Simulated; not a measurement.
Polarisabilities and homonuclear dispersion coefficients (atomic units). Code: a radial shooting solver on a logarithmic mesh with Libxc functionals. Model: scalar-relativistic Kohn-Sham, PBE, spin-unpolarised, spherical densities, finite nucleus; Fermi nuclear charge, rms radius of each element as measured or else 0.836 A^(1/3) + 0.57 fm. Response by self-consistent Sternheimer equations with the Hartree and adiabatic LDA kernel, the relativistic mass of each level held fixed and spin-orbit coupling left out. For heavy and open-shell atoms this level of theory can miss by tens of per cent. "Uncoupled" leaves out the induced potential. Quadrupole and octupole values are given only where no p, d or f shell is open.

species      configuration  alpha1 (bohr^3)  alpha1, uncoupled  alpha2 (bohr^5)  alpha3 (bohr^7)     C6      C8  recommended alpha1
Am            [Rn] 5f7 7s2            141.2              299.4                -                -      -       -          131 +/- 25
Xe+      [Kr] 4d10 5s2 5p5            18.35              30.53                -                -  159.8       -                   -
Li                [He] 2s1            141.6              179.0             2022            62160   1133  102400  164.113 +/- 0.0005
Tl3+        [Xe] 4f14 5d10            5.369              8.665            21.15            81.66  31.48   458.8                   -
La            [Xe] 5d1 6s2            192.6              380.5                -                -   3455       -          215 +/- 20
Se       [Ar] 3d10 4s2 4p4            28.47              42.18                -                -  238.8       -          28.9 +/- 1
Pm2+              [Xe] 4f5            13.04              36.16                -                -  63.32       -                   -
Ir       [Xe] 4f14 5d7 6s2            46.12              94.72                -                -  503.4       -            54 +/- 7
No           [Rn] 5f14 7s2            109.2              187.0             2151            47700   1471  142900           110 +/- 6

Recommended values: Schwerdtfeger and Nagle, table of static dipole polarisabilities (2023 update), measured or computed.

Beside tabulated values, note that spin-unpolarised runs miss the spin-polarisation part of the exchange energy of open shells.

Run times: 9 timed runs behind this needed 0.11 to 1.4 s of wall time each (median 0.85 s), on one thread (processor not recorded).
